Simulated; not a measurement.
Results of a calculation; reference values are marked as such.
Correlation energies from several functionals, in hartree. Species: Be+ [He] 2s1; Rf2+ [Rn] 5f14 7s2; Lu3+ [Xe] 4f14. Code: a radial shooting solver on a logarithmic mesh with Libxc functionals. Model: non-relativistic Kohn-Sham, exchange-only B88, spin-polarised, spherical densities, point nucleus. Every spin shell is full or empty, so the densities are truly spherical. Functionals are evaluated on that one density, not self-consistently.

\begin{tabular}{lrrr}
functional & Be+ & Rf2+ & Lu3+ \\ \hline
PW92 & -0.17269 & -11.118 & -7.1106 \\
VWN5 & -0.17352 & -11.161 & -7.1405 \\
PZ & -0.17190 & -11.133 & -7.1144 \\
Chachiyo & -0.16928 & -11.008 & -7.0309 \\
PBEsol & -0.068571 & -7.4468 & -4.6302 \\
LYP & -0.061515 & -5.7069 & -3.7128 \\
P86 & -0.054621 & -7.4918 & -4.6434 \\
PW91 & -0.061822 & -7.1579 & -4.4377 \\
AM05 & -0.15096 & -10.535 & -6.6845 \\
TPSS & -0.051946 & -6.6885 & -4.1268 \\
revTPSS & -0.054850 & -6.7359 & -4.1616 \\
SCAN & -0.050247 & -6.7664 & -4.1780 \\
r2SCAN & -0.050313 & -6.7694 & -4.1943 \\
B95 & -0.062044 & -8.3964 & -5.1357 \\
Tao-Mo & -0.036968 & -6.5736 & -4.0308 \\
\end{tabular}

Time and hardware: 3 timed runs behind this needed 0.12 to 0.51 s of wall time each, on one thread (processor not recorded).
